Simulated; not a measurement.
Reactions of `C[O][Zr]1234([F])([N](C)C)[CH]5[CH]1[CH]2[CH]3[CH]54`.

Computed with an electronic-structure code on PBE0-D4/def2-TZVP structures; ΔE is electronic, products minus reactants. CCSD(T)/CBS is the MP2 limit (def2-TZVPP, def2-QZVPP) plus CCSD(T) − MP2 in def2-TZVPP, frozen cores. This one scheme is used for every species. Functionals use def2-TZVPP. Elements past krypton have def2 core potentials. For Ga, Zr outer-core shells are correlated without core-valence functions, which leaves a few kJ/mol of doubt a bond. Scalar relativity is left out up to krypton. One conformer a species, not always the lowest. Close contacts that the SMILES don't draw, and that count in the energies: H···Zr 2.69 Å in `C[O][Zr]1234([CH3])([N](C)C)[C@H]5[C@@H]1[C@@H]2[C@@H]3[C@H]54`; H···Zr 2.67 Å in `C[O][Zr]1234([N](C)C)([N](C)C)[C@H]5[C@@H]1[C@@H]2[C@@H]3[C@H]54`.

| reaction | CCSD(T)/CBS(def2) (kcal/mol) |
| --- | --- |
| `C[O][Zr]1234([F])([N](C)C)[C@H]5[C@@H]1[C@@H]2[C@@H]3[C@H]54` + `C[SiH]1N=C1N` → `C[O][Zr]1234([NH2])([N](C)C)[C@H]5[C@@H]1[C@@H]2[C@@H]3[C@H]54` + `C[SiH]1N=C1F` | 40.6 |
| `C[O][Zr]1234([F])([N](C)C)[C@H]5[C@@H]1[C@@H]2[C@@H]3[C@H]54` + `C#CCOCC` → `C[O][Zr]1234([CH3])([N](C)C)[C@H]5[C@@H]1[C@@H]2[C@@H]3[C@H]54` + `C#CCOCF` | 53.8 |
| `C[O][Zr]1234([F])([N](C)C)[C@H]5[C@@H]1[C@@H]2[C@@H]3[C@H]54` + CH₄ → `C[O][Zr]1234([CH3])([N](C)C)[C@H]5[C@@H]1[C@@H]2[C@@H]3[C@H]54` + H–F | ? |
| `C[O][Zr]1234([F])([N](C)C)[C@H]5[C@@H]1[C@@H]2[C@@H]3[C@H]54` + NH₃ → `C[O][Zr]1234([NH2])([N](C)C)[C@H]5[C@@H]1[C@@H]2[C@@H]3[C@H]54` + H–F | ? |
| `C[O][Zr]1234([F])([N](C)C)[C@H]5[C@@H]1[C@@H]2[C@@H]3[C@H]54` + HCl → `C[O][Zr]1234([Cl])([N](C)C)[C@H]5[C@@H]1[C@@H]2[C@@H]3[C@H]54` + H–F | -2.2 |
| `C[O][Zr]1234([F])([N](C)C)[C@H]5[C@@H]1[C@@H]2[C@@H]3[C@H]54` + `C=C[Si](N)(Cl)O[SiH3]` → `C[O][Zr]1234([Cl])([N](C)C)[C@H]5[C@@H]1[C@@H]2[C@@H]3[C@H]54` + `C=C[Si](N)(F)O[SiH3]` | -12.7 |
| `C[O][Zr]1234([F])([N](C)C)[C@H]5[C@@H]1[C@@H]2[C@@H]3[C@H]54` + `C[N](C)[Ga]([OH])[Cl]` → `C[O][Zr]1234([N](C)C)([N](C)C)[C@H]5[C@@H]1[C@@H]2[C@@H]3[C@H]54` + `[OH][Ga]([F])[Cl]` | 20.2 |
| `C[O][Zr]1234([F])([N](C)C)[C@H]5[C@@H]1[C@@H]2[C@@H]3[C@H]54` + `C=C(O)B[SiH3]` → `C[O][Zr]1234([OH])([N](C)C)[C@H]5[C@@H]1[C@@H]2[C@@H]3[C@H]54` + `C=C(F)B[SiH3]` | 17.1 |
| `C[O][Zr]1234([F])([N](C)C)[C@H]5[C@@H]1[C@@H]2[C@@H]3[C@H]54` + `CNC` → `C[O][Zr]1234([N](C)C)([N](C)C)[C@H]5[C@@H]1[C@@H]2[C@@H]3[C@H]54` + H–F | ? |
| `C[O][Zr]1234([F])([N](C)C)[C@H]5[C@@H]1[C@@H]2[C@@H]3[C@H]54` + H₂O → `C[O][Zr]1234([OH])([N](C)C)[C@H]5[C@@H]1[C@@H]2[C@@H]3[C@H]54` + H–F | 13.7 |

(1) Fill in the missing values. (Estimate.)

Largest T1 diagnostic: 0.015, for `C[O][Zr]1234([F])([N](C)C)[C@H]5[C@@H]1[C@@H]2[C@@H]3[C@H]54`.

Answers

(1) Computed: `C[O][Zr]1234([F])([N](C)C)[C@H]5[C@@H]1[C@@H]2[C@@H]3[C@H]54` + CH₄ → `C[O][Zr]1234([CH3])([N](C)C)[C@H]5[C@@H]1[C@@H]2[C@@H]3[C@H]54` + H–F: +50.1 kcal/mol; `C[O][Zr]1234([F])([N](C)C)[C@H]5[C@@H]1[C@@H]2[C@@H]3[C@H]54` + NH₃ → `C[O][Zr]1234([NH2])([N](C)C)[C@H]5[C@@H]1[C@@H]2[C@@H]3[C@H]54` + H–F: +27.7 kcal/mol; `C[O][Zr]1234([F])([N](C)C)[C@H]5[C@@H]1[C@@H]2[C@@H]3[C@H]54` + `CNC` → `C[O][Zr]1234([N](C)C)([N](C)C)[C@H]5[C@@H]1[C@@H]2[C@@H]3[C@H]54` + H–F: +25.2 kcal/mol.

Wall times of runs on species here (2 to 34 atoms): CCSD(T)/def2-QZVPP single point (5 runs), 0.75 to 10 s each on 2 threads; PBE0-D4/def2-TZVPP single point (22 runs), 0.15 to 12 s each on 2 to 11 threads, plus one NVIDIA H100 GPU for 9 of the runs; MP2/def2-QZVPP single point (17 runs), 4.7 to 32 s each on 2 to 11 threads, plus one NVIDIA H100 GPU for 9 of the runs; PBE0-D4/def2-TZVP vibrational analysis (10 runs), 0.8 s to 3.3 min each on 2 to 4 threads; PBE0-D4/def2-TZVP relaxation (22 runs), 0.65 s to 2.7 min each on 2 to 11 threads, plus one NVIDIA H100 GPU for 9 of the runs; CCSD(T)/def2-TZVPP single point (22 runs), 0.25 s to 13 min each on 2 to 11 threads, plus one NVIDIA H100 GPU for 9 of the runs. They ran on various AMD EPYC and Arm Neoverse processors (where recorded). Some hosts and some GPUs were shared, so the times are rough. The program was a development build.
